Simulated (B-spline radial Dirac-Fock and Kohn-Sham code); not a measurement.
**X-ray scattering factor of Sb³⁺**

System: the Sb³⁺ ion in the configuration [Kr] 4d10 5s2.

The run's input, task.json:

```json
{"items": [{
  "Z": 51,
  "q": 3,
  "cfg": [[1, 0, 2], [2, 0, 2], [2, 1, 6], [3, 0, 2], [3, 1, 6], [3, 2, 10], [4, 0, 2], [4, 1, 6], [4, 2, 10], [5, 0, 2]],
  "A": 121,
  "rrms": 4.6802,
  "do": ["scatter"],
  "s": [0.0, 0.1, 0.12, 0.14, 0.17, 0.21, 0.25, 0.3, 0.36, 0.44, 0.52, 0.63, 0.76, 0.92, 1.11, 1.34, 1.62, 1.95, 2.35, 2.84, 3.43, 4.13, 4.99],
  "pz": [0, 0.1, 0.13, 0.18, 0.24, 0.31, 0.42, 0.56, 0.74, 0.99, 1.3, 1.8, 2.3, 3.1, 4.1, 5.5, 7.3, 9.8, 13.0, 17.0, 23.0],
  "hv_scatter": [1000, 8047.8, 17479.3, 30000, 100000, 200000, 500000, 1000000]
}]}
```

Run with: `python xray_run.py task.json out`

These are calculated numbers from a radial B-spline solver; the model is configuration-average Dirac-Fock orbitals. f₀ is the Fourier transform of the spherical electron density, S the Waller-Hartree incoherent function, and s = sin θ/λ. The electron scattering factor follows from the Mott-Bethe formula f_e = 0.023934 Å⁻¹·(Z − f₀)/s².

```csv
s (Å⁻¹),f₀,S,f_e (Å),tabulated f₀
0,48.000,0.000,–,47.992
0.1,45.921,2.367,12.157,45.926
0.12,45.092,3.165,9.819,45.098
0.14,44.172,3.975,8.338,44.175
0.17,42.666,5.166,6.902,42.659
0.21,40.520,6.671,5.688,40.495
0.25,38.327,8.098,4.853,38.287
0.3,35.643,9.822,4.084,35.597
0.36,32.621,11.816,3.394,32.588
0.44,29.050,14.299,2.714,29.041
0.52,26.053,16.580,2.208,26.055
0.63,22.830,19.485,1.699,22.835
0.76,20.095,22.578,1.281,20.112
0.92,17.698,25.713,0.942,17.714
1.11,15.430,28.525,0.691,15.404
1.34,12.936,31.107,0.507,12.891
1.62,10.256,33.619,0.372,10.256
1.95,7.913,36.007,0.271,7.930
2.35,6.236,38.270,0.194,6.199
2.84,5.185,40.348,0.136,5.141
3.43,4.379,42.171,0.095,4.400
4.13,3.522,43.695,0.067,3.543
4.99,2.622,44.921,0.047,2.591
```

Tabulated f₀: the analytical fit of Waasmaier and Kirfel, Acta Cryst. A51, 416 (1995). These are calculations too.

f₀ starts at the number of electrons, 48, and has fallen to half at s ≈ 0.59 Å⁻¹. The sum of ⟨r²⟩ over the electrons is 30.28 bohr². For an ion f_e diverges as s goes to zero, because of the net charge.
